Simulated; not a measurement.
Results of a calculation; reference values are marked as such.
Neutral seaborgium inside a hard spherical wall (all orbitals vanish at R), configuration held at [Rn] 5f14 6d4 7s2 and not refilled when levels cross. Level of theory: scalar-relativistic Kohn-Sham, PBE, spin-polarised, spherical densities, point nucleus; open shells are filled with parallel spins first (spin-orbit coupling, left out, can overturn this in heavy ions) (a radial shooting solver on a logarithmic mesh with Libxc functionals). Eigenvalues in eV for spin up, with the zero of energy where the potential of the charges vanishes at infinity; a dash marks a level that is unbound or too diffuse for the functional's potential to be trusted. A positive occupied level is held by the wall or, in an anion where self-interaction has pushed it up, behind a barrier. The pressure on the wall is -dE/dV.

| R (bohr) | E (hartree) | kinetic (hartree) | e(6p) | e(5f) | e(7s) | e(6d) | e(7p, empty) | e(7d, empty) | pressure (GPa) |
|---|---|---|---|---|---|---|---|---|---|
| free | -40534.3094 | 51909.368 | -40.657 | -29.469 | -7.519 | -4.354 | -1.407 | - | 0 |
| 15 | -40534.3094 | 51909.368 | -40.657 | -29.469 | -7.518 | -4.354 | -1.402 | 1.248 | < 0.0001 |
| 12 | -40534.3094 | 51909.369 | -40.653 | -29.465 | -7.516 | -4.351 | -1.371 | 1.881 | 0.000553 |
| 10 | -40534.3091 | 51909.372 | -40.628 | -29.439 | -7.497 | -4.329 | -1.261 | 2.821 | 0.00954 |
| 8 | -40534.3055 | 51909.406 | -40.444 | -29.250 | -7.358 | -4.168 | -0.802 | 4.988 | 0.178 |
| 6 | -40534.2616 | 51909.711 | -39.287 | -28.038 | -6.384 | -3.147 | 1.371 | 11.195 | 3.92 |
| 5 | -40534.1373 | 51910.408 | -37.371 | -25.981 | -4.439 | -1.359 | 5.075 | 19.177 | 21.0 |
| 3.5 | -40532.9411 | 51915.812 | -29.174 | -16.704 | 8.528 | 8.012 | 26.986 | 55.460 | 396 |
| 3 | -40531.2590 | 51923.044 | -22.494 | -9.005 | 23.252 | 17.041 | 49.615 | 87.448 | 1350 |
| 2.5 | -40526.6491 | 51942.394 | -8.901 | 5.787 | 57.393 | 36.305 | 97.684 | 149.79 | 5710 |
| 2 | -40511.4149 | 52002.720 | 26.014 | 38.397 | 147.92 | 85.375 | 213.68 | 289.20 | 32200 |

Run times: 11 timed runs behind this took 0.49 to 0.59 s of wall time each (median 0.54 s), on one thread (processor not recorded).
